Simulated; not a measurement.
Harmonic frequencies (cm⁻¹) at PBE0-D4/def2-TZVP from the program: 50, 63, 82, 95, 148, 331, 353, 475, 505, 509, 620, 725, 742, 855, 931, 940, 952, 957, 988, 1021, 1986, 2177, 2211, 2214, 2218, 2223, 2225.

Each molecule was computed in one conformer, which needn't be the lowest.

Which molecule is it?
A. `[SiH3][O][GaH][SiH3]`
B. `[SiH3]O[SiH2][GaH2]`
C. `CB1C[SiH2]1`
D. `C#CN1CS[SiH2]1`

A.

Wall-clock times of runs on species here: PBE0-D4/def2-TZVP vibrational analysis (4 runs), 86 s to 4.1 min each. They ran on 2 to 4 threads of various Arm Neoverse and Intel Xeon processors. Shared hosts; development build.
